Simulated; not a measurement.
Coulomb parameter of the 5f shell of the californium ion Cf+ in the model configuration [Rn] 5f9.5 7s1.5, as a second difference U = [E(n + 0.5) + E(n - 0.5) - 2 E(n)] / (0.5)^2 with all orbitals relaxed. "Bare": the charge of the atom changes with n. "Screened": the 7s shell takes up the change at fixed total charge, which measures U(5f,5f) + U(7s,7s) - 2 U(5f,7s). All-electron calculation, scalar-relativistic Kohn-Sham, PBEsol, spin-unpolarised, spherical densities, finite nucleus; Fermi nuclear charge, rms radius 5.84 fm (estimated from 0.836 A^(1/3) + 0.57 fm). Program: a radial shooting solver on a logarithmic mesh with Libxc functionals.

| case | configuration | E - E(n) (eV) |
|---|---|---|
| start | [Rn] 5f9.5 7s1.5 | 0.000 |
| bare +0.5 | [Rn] 5f10 7s1.5 | -5.180 |
| bare -0.5 | [Rn] 5f9 7s1.5 | 8.405 |
| screened +0.5 | [Rn] 5f10 7s1 | -1.212 |
| screened -0.5 | [Rn] 5f9 7s2 | 2.230 |

U(bare) = 12.900 eV, U(screened by 7s) = 4.071 eV, against the Slater integral F0(5f,5f) = 21.450 eV with frozen orbitals.

Cost: 5 timed runs behind this took 0.18 s of wall time each, on one thread of Arm Neoverse V2. The hosts were shared, so the times are rough.
